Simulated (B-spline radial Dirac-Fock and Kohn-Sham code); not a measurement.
**X-ray lines that fill the L2 vacancy in Bh³⁺**

System: bohrium as Bh³⁺, configuration [Rn] 5f14 6d4 (predicted ground configuration).

Model: independent-particle radiative and Coulomb Auger rates from relativistic LDA hole-state orbitals, with Dirac-Fock energies. Program: a B-spline atomic structure program.

```tsv
line	multipole	energy (eV)	width (meV)	share (%)
L2-L3	M1	8282.6	3.05	0.0339
Lη (L2-M1)	E1	23724.9	198	2.20
L2-M3	E2	26204.3	13.2	0.146
Lβ1 (L2-M4)	E1	26939.4	6580	73.1
Lγ5 (L2-N1)	E1	30195.3	57.1	0.634
L2-N3	E2	30987.3	4.44	0.0493
Lγ1 (L2-N4)	E1	31343.0	1680	18.7
L2-N6	E2	31907.3	14.8	0.165
L2-O1	E1	32101.2	16.8	0.186
Lγ6 (L2-O4)	E1	32501.0	404	4.48
L2-P1	E1	32631.3	3.78	0.0419
L2-O6	E2	32695.3	2.91	0.0323
L2-P4	E1	32733.6	18.4	0.205
```

The listed lines hold 100.0 % of the radiative rate. The radiative width is 9.01 eV in the length form and 9.27 eV in the velocity form; the two differ because the transition energies are not eigenvalue differences of the potential that gave the orbitals.

Values without a named source are computed, but for edge energies of neutral atoms, which are taken from tables.
